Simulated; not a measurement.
Task: The mean radii <r> (bohr) of the occupied orbitals of an atom or ion are listed with their occupations. All-electron calculation, non-relativistic Kohn-Sham, PBE, spin-unpolarised, spherical densities, point nucleus. Program: a radial shooting solver on a logarithmic mesh with Libxc functionals.

| orbital | occ. | <r> |
|---|---|---|
| 1s | 2 | 0.01680 |
| 2s | 2 | 0.07040 |
| 2p | 6 | 0.05938 |
| 3s | 2 | 0.1756 |
| 3p | 6 | 0.1666 |
| 3d | 10 | 0.1445 |
| 4s | 2 | 0.3765 |
| 4p | 6 | 0.3765 |
| 4d | 10 | 0.3740 |
| 4f | 14 | 0.3638 |
| 5s | 2 | 0.7862 |
| 5p | 6 | 0.8226 |
| 5d | 10 | 0.9249 |
| 6s | 2 | 1.754 |
| 6p | 6 | 1.966 |
| 5f | 1 | 1.436 |
| 6d | 1 | 2.747 |

Name the element and its charge.

Result: Z = 90, thorium, charge +2: Th2+ in [Rn] 5f1 6d1. The 1s radius gives Z: for a bare nucleus <r> = 1.5/Z, 0.01667 bohr for Z = 90, and screening makes it slightly larger (0.01680 here). The occupations add up to 88, and the charge is Z minus that.

Run time: the run behind this took 0.14 s of wall time on one thread (processor not recorded).
